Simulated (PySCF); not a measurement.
# Property card for `C[C@@H]1CC[C@H](CCl)O1`

Compound: C6H11ClO.
Structure used (PBE0-D3(BJ)/def2-SVP), in Å, numbered top down from 1:
```
atom  x, y, z in Å
C1    -1.8776    0.9874    0.5998
C2    -0.9054    0.7912   -0.5504
C3    -0.8036   -0.6539   -1.0405
C4     0.2843   -1.2194   -0.1363
C5     1.2217   -0.0224    0.0037
C6     1.9332    0.0870    1.3373
Cl7    3.0444   -1.2892    1.5799
O8     0.4159    1.1318   -0.1462
H9    -1.6954    0.2610    1.4079
H10   -2.9182    0.8729    0.2601
H11   -1.7595    1.9962    1.0213
H12   -1.1827    1.4742   -1.3721
H13   -0.4717   -0.6738   -2.0904
H14   -1.7577   -1.1971   -0.9776
H15    0.7886   -2.1060   -0.5424
H16   -0.1253   -1.4965    0.8491
H17    1.9860   -0.0419   -0.7980
H18    2.5248    1.0107    1.3845
H19    1.2061    0.0883    2.1619
```

Structural features include: ether and C–Cl bond.

From PBE0-D3(BJ)/def2-SVP geometry optimisation, gas phase (PySCF):

```
Point group                  : C1
Rotational constants A, B, C : 3.886, 0.893, 0.830 GHz
```

From CAM-B3LYP/def2-SVPD ground state and vertical TDDFT (core frozen in the response) (PySCF):

```
Dipole moment                                                     : 2.26 D
HOMO energy                                                       : -8.91 eV
LUMO energy                                                       : 1.24 eV
HOMO–LUMO gap                                                     : 10.15 eV
Lowest singlet excitation                                         : 7.20 eV (172 nm, f = 0.001)
Strongest line among the 6 lowest singlet transitions             : S5 at 7.98 eV (155 nm, f = 0.052)
Static isotropic polarisability                                   : 87.4 au
Electronic spatial extent ⟨r²⟩ about the centre of nuclear charge : 1423 bohr²
```

Monoisotopic mass from the formula: 134.0498 u.

No computed singlet falls in the visible range (750 to 380 nm, 1.65 to 3.26 eV); S1 lies 3.94 eV above its blue end. A dipole of 2.26 D is allowed in C1, and pure rotational transitions are dipole-allowed. With B = h/(8π²I), that is 505.379 GHz u Å² over I, the principal moments of inertia are 130.1, 566.0 and 608.9 u Å² (most abundant isotopes); the inertial defect Ic − Ia − Ib is -87.2 u Å² (zero for a rigid planar frame, negative otherwise). In wavenumbers S1 is 58100 cm⁻¹ (1 eV = 8065.54 cm⁻¹). The largest Löwdin shares of the HOMO are 0.52 on O8, 0.10 on C5, 0.08 on C2 and 0.07 on C1.

One conformer stands for the species.

Wall-clock times with 19 atoms in the input: TDDFT CAM-B3LYP/def2-SVPD, 69 s; PBE0-D3(BJ)/def2-SVP geometry optimisation, 1.8 min. They ran on one thread of AMD EPYC 7B13. The times give a sense of scale, and aren't a controlled comparison. The hosts were shared with other jobs.
